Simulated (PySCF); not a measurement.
C4H9NSi, SMILES CN=C1C[SiH2]C1.

Geometry: ωB97X-D3(BJ)/def2-SVP. The structure was generated by enumeration, and PubChem lists no compound with its InChIKey, so it may never have been made.

Two levels are set side by side: PBE/def2-TZVP (PySCF) and B3LYP/def2-TZVP (PySCF). Same geometry, gas phase. Differences are taken from unrounded values.

| quantity | B3LYP | PBE | PBE minus B3LYP |
|---|---|---|---|
| orbital gap (eV) | 6.25 | 4.29 | -1.96 |
| highest occupied level (eV) | -6.66 | -5.51 | 1.15 |
| lowest empty level (eV) | -0.42 | -1.22 | -0.80 |
| dipole moment (D) | 1.64 | 1.47 | -0.17 |
| mean polarisability (bohr³) | 82.6 | 85.4 | 2.8 |

PBE's occupied levels lie high since its potential decays too fast outside the molecule; exact exchange lowers them and widens the gap. PBE's more diffuse valence density responds more strongly to a field. Differences between two approximate levels are no errors against the true value.

Rough cost on one machine, each run with all the roots and properties that it gave: B3LYP against PBE within a factor of 2.
